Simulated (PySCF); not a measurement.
Calculations on `O=c1occcc1` (2H-pyran-2-one), in the order of a workflow; each names the level of the geometry that it ran on. Settings lines and outputs come from a driver script.

2H-pyran-2-one, C5H4O2.
Numbering: `[O:1]=[c:2]1[cH:3][cH:4][cH:5][cH:6][o:7]1` (hydrogens: H8 on C3; H9 on C4; H10 on C5; H11 on C6)

Step 1: PBE0-D3(BJ)/def2-SVP geometry optimisation, gas phase (PySCF 2.14.0) (from the GFN2-xTB geometry)
```json
{"job": {"xc": "PBE0", "basis": "def2-SVP", "d3": "d3bj", "grid": 1, "kind": "geom"}, "charge": 0, "multiplicity": 1}
```
```
step   0  E = -342.74020954  max force = 0.015690
step   1  E = -342.74111823  max force = 0.003266
step   2  E = -342.74115857  max force = 0.001590
step   3  E = -342.74116776  max force = 0.002071
step   4  E = -342.74117842  max force = 0.000843
step   5  E = -342.74118187  max force = 0.000298
optimisation converged
```

Final energy -342.74118 Eh after 5 steps; dipole 4.49 D. Energies in Eh; «max force» is the largest Cartesian gradient component in Eh/bohr.

On Arm Neoverse V1, one thread, no GPU, shared host, this took 30 s of wall time.

Step 2: TDDFT CAM-B3LYP/def2-SVPD, vertical, gas phase, core orbitals frozen in the response (PySCF 2.14.0, density-fitted response routines) (on the PBE0-D3(BJ)/def2-SVP geometry)
```json
{"job": {"kind": "uv", "xc": "CAM-B3LYP", "basis": "def2-SVPD", "ip": true}, "charge": 0, "multiplicity": 1}
```
```
...
Static polarisability (au): isotropic 64.238, principal 38.508 68.104 86.104
Singlet excitations
state   eV       nm        f      main configurations
  1   4.6090    269.0   0.13848   H->L 0.97
  2   5.1126    242.5   0.00011   H-1->L 0.86, H-1->L+1 0.11
  3   6.3497    195.3   0.12730   H->L+1 0.84, H-2->L 0.13
  4   6.5615    189.0   0.00081   H-1->L+1 0.64, H-3->L 0.20, H-1->L 0.08
  5   6.5752    188.6   0.00312   H->L+2 0.93
  6   7.2640    170.7   0.00257   H-3->L 0.77, H-1->L+1 0.15
  7   7.3620    168.4   0.01934   H->L+3 0.77, H->L+4 0.16
  8   7.5202    164.9   0.44349   H-2->L 0.81, H->L+1 0.11
  9   7.5473    164.3   0.00083   H->L+4 0.69, H->L+3 0.18
 10   8.1140    152.8   0.00662   H->L+5 0.74, H->L+4 0.10
Triplet excitations (Tamm-Dancoff, eV): 2.8948 4.5792 4.7519 5.3257
Vertical ionisation energy (delta-SCF) = 9.1892 eV
Vertical electron affinity (delta-SCF) = 0.0654 eV
```

HOMO -8.35 eV, LUMO -0.83 eV; lowest singlet 4.61 eV; lowest triplet 2.89 eV (Tamm–Dancoff); mean polarisability 64.2 au.

Time: 70 s of wall time. Hardware: one thread, Arm Neoverse V1, no GPU, on a shared host.

Step 3: core-valence-separated TDA BHandHLYP/aug-pcX-1 H:pcseg-1, K edges, non-relativistic, gas phase (PySCF 2.14.0, density-fitted response routines) (on the PBE0-D3(BJ)/def2-SVP geometry)
```json
{"job": {"kind": "xas", "xc": "BHandHLYP", "basis": {"default": "aug-pcX-1", "H": "pcseg-1"}}, "charge": 0, "multiplicity": 1}
```
```
...
C K edge
   eV          f      from atoms
  282.458   0.05885   C3
  282.510   0.04638   C2
  283.264   0.03811   C4
  283.809   0.06780   C5
  284.849   0.02405   C4
  285.334   0.07603   C1
  285.929   0.00826   C2
  285.949   0.01622   C4
  286.364   0.01435   C2
  286.620   0.01941   C3
  286.787   0.00533   C3
  287.342   0.00106   C4
  287.570   0.00472   C2
  287.627   0.00277   C4
  287.735   0.00344   C4
  287.765   0.00374   C2
  287.953   0.02443   C5
  287.973   0.00620   C2
  288.022   0.00093   C4
  288.079   0.00370   C5
...
```

Lowest C 1s excitation 282.5 eV; lowest O 1s excitation 529.2 eV; the energies are raw, with no shift to experiment and no relativistic term. The log counts atoms from 0, this text from 1.

On Intel Xeon at 2.50 GHz, one thread, no GPU, shared host with 64 logical CPUs at a one-minute load of 59, this took 58 s of wall time and 0.91 GiB of memory at its peak.

Geometry of the electronic-property runs (PBE0-D3(BJ)/def2-SVP):
```
atom  x, y, z in Å
O1    -1.7973   -1.8700   -0.0512
C2    -0.9546   -1.0206   -0.0476
C3    -1.1456    0.4179   -0.0338
C4    -0.0906    1.2732   -0.0250
C5     1.2471    0.7678   -0.0319
C6     1.4073   -0.5756   -0.0494
O7     0.3856   -1.4277   -0.0579
H8    -2.1811    0.7599   -0.0292
H9    -0.2622    2.3529   -0.0127
H10    2.1159    1.4249   -0.0241
H11    2.3736   -1.0856   -0.0576
```

